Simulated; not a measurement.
Bond length: PBE against PBE0 for 16 species with Si–H bonds (Å; each level at its own relaxed geometries; where no basis is named, def2-TZVP; DFT functionals carry a dispersion term only where D3 is named).

| species | quantity | PBE |
|---|---|---|
| H2O2Si2, bonds 2 H–Si, 4 O–Si (C2v), singlet | mean Si–H bond | 1.490 |
| C2H4OSi (SMILES OC1=C[SiH2]1), singlet | mean Si–H bond | 1.496 |
| C2H10OSi2 (SMILES COC[SiH2][SiH3]), singlet | mean Si–H bond | 1.498 |
| C2H6Cl2Si2, C=[SiH]C[SiH](Cl)Cl (C1), singlet | mean Si–H bond | 1.486 |
| H10Si5 (SMILES [SiH3][SiH]1[SiH2][SiH2][SiH2]1), singlet | mean Si–H bond | 1.499 |
| C2H11NSi2 (SMILES C[C@H](N)[SiH2][SiH3]), singlet | mean Si–H bond | 1.501 |
| SiH(OH)3, singlet | mean Si–H bond | 1.485 |
| C2H7NSi (SMILES [H]/N=C\[SiH2]C), singlet | mean Si–H bond | 1.499 |
| [H8N3Si3]+, singlet | mean Si–H bond | 1.483 |
| ClH5O2Si2 (SMILES O[SiH2]O[SiH2]Cl), singlet | mean Si–H bond | 1.488 |
| H4O3Si3, bonds 1 H–O, 3 H–Si, 5 O–Si, 1 Si–Si (C1), singlet | mean Si–H bond | 1.494 |
| H6O3Si3 (SMILES O1[SiH2]O[SiH2]O[SiH2]1), singlet | mean Si–H bond | 1.490 |
| C3H10Si (SMILES CC[SiH2]C), singlet | mean Si–H bond | 1.502 |
| C2H2F2Si (SMILES FC1=C[Si@@H]1F), singlet | mean Si–H bond | 1.484 |
| H6O3Si2 (SMILES O[SiH2]O[SiH2]O), singlet | mean Si–H bond | 1.490 |
| CH6OSi (SMILES CO[SiH3]), singlet | mean Si–H bond | 1.497 |

### Question
In which direction, and by how much, should these PBE values differ from PBE0?

### Answer
Over these rows PBE lies above PBE0 in 16 and below it in 0. Mean signed difference +0.010 Å (median +0.010), mean absolute 0.010 Å. Range: +0.009 (C2H10OSi2 (SMILES COC[SiH2][SiH3]), singlet) to +0.011 (C2H2F2Si (SMILES FC1=C[Si@@H]1F), singlet); nearest: C2H10OSi2 (SMILES COC[SiH2][SiH3]), singlet; C2H11NSi2 (SMILES C[C@H](N)[SiH2][SiH3]), singlet; [H8N3Si3]+, singlet; C3H10Si (SMILES CC[SiH2]C), singlet.

| species | quantity | PBE | PBE0 | PBE − PBE0 |
|---|---|---|---|---|
| H2O2Si2, bonds 2 H–Si, 4 O–Si (C2v), singlet | mean Si–H bond | 1.490 | 1.480 | +0.010 |
| C2H4OSi (SMILES OC1=C[SiH2]1), singlet | mean Si–H bond | 1.496 | 1.486 | +0.010 |
| C2H10OSi2 (SMILES COC[SiH2][SiH3]), singlet | mean Si–H bond | 1.498 | 1.489 | +0.009 |
| C2H6Cl2Si2, C=[SiH]C[SiH](Cl)Cl (C1), singlet | mean Si–H bond | 1.486 | 1.476 | +0.010 |
| H10Si5 (SMILES [SiH3][SiH]1[SiH2][SiH2][SiH2]1), singlet | mean Si–H bond | 1.499 | 1.489 | +0.010 |
| C2H11NSi2 (SMILES C[C@H](N)[SiH2][SiH3]), singlet | mean Si–H bond | 1.501 | 1.491 | +0.009 |
| SiH(OH)3, singlet | mean Si–H bond | 1.485 | 1.475 | +0.010 |
| C2H7NSi (SMILES [H]/N=C\[SiH2]C), singlet | mean Si–H bond | 1.499 | 1.489 | +0.010 |
| [H8N3Si3]+, singlet | mean Si–H bond | 1.483 | 1.474 | +0.009 |
| ClH5O2Si2 (SMILES O[SiH2]O[SiH2]Cl), singlet | mean Si–H bond | 1.488 | 1.478 | +0.010 |
| H4O3Si3, bonds 1 H–O, 3 H–Si, 5 O–Si, 1 Si–Si (C1), singlet | mean Si–H bond | 1.494 | 1.484 | +0.010 |
| H6O3Si3 (SMILES O1[SiH2]O[SiH2]O[SiH2]1), singlet | mean Si–H bond | 1.490 | 1.480 | +0.010 |
| C3H10Si (SMILES CC[SiH2]C), singlet | mean Si–H bond | 1.502 | 1.493 | +0.009 |
| C2H2F2Si (SMILES FC1=C[Si@@H]1F), singlet | mean Si–H bond | 1.484 | 1.473 | +0.011 |
| H6O3Si2 (SMILES O[SiH2]O[SiH2]O), singlet | mean Si–H bond | 1.490 | 1.481 | +0.010 |
| CH6OSi (SMILES CO[SiH3]), singlet | mean Si–H bond | 1.497 | 1.487 | +0.010 |

PBE0 is itself an approximate functional, so these are differences between two approximations. How the rows were picked: each rests on the lowest structure that PBE0 found for a species, here main-group singlets alone whose bonds of this kind lie within 0.06 Å of each other, and only if it has the bonds drawn (isomer and cluster sets apart). 154 such values of this class stand on points that pass the checks (modes over 15 cm⁻¹, clear bonding, no singlet with degenerate open orbitals and, where defined, T1 under 0.022 for singlets or 0.03 for open shells and <S²> within 0.1 of the pure value); species with a large T1 in CCSD(T) are not taken. For 148 of them PBE reaches like points (same bonds, angles within 12°, torsions within 30°, angle sums at three-coordinate atoms within 8°) that pass too; the other 6 are left out, so the spread may be understated. These 16, one a species, are a random draw from those not tabulated elsewhere. Differences are taken before rounding.
